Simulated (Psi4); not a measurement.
The Psi4 input:
```
memory 2 GB

molecule {
-1 1
C    -1.05528800   -0.06733800    0.00000000
O    -0.83509800   -1.26168100    0.00000000
O    -0.12407900    0.90336900    0.00000000
H    -2.05243900    0.39112600    0.00000000
C     1.23282000    0.41381500    0.00000000
H     1.41704200   -0.18964400    0.88939700
H     1.41704200   -0.18964400   -0.88939700
}

set {
  basis cc-pvdz
  scf_type pk
  puream true
  d_convergence 1e-8
  dft_radial_points 99
  dft_spherical_points 590
}

energy('revpbe')
print_variables()
```

### Question
What does this run give for the number of basis functions, total energy, nuclear repulsion energy?

### Answer

| Property | Result |
|---|---|
| number of basis functions | 71 |
| total energy | -228.3259 Eh |
| nuclear repulsion energy | 114.0817 Eh |

A gas-phase anion may not be bound at this level; its values then depend on the basis.
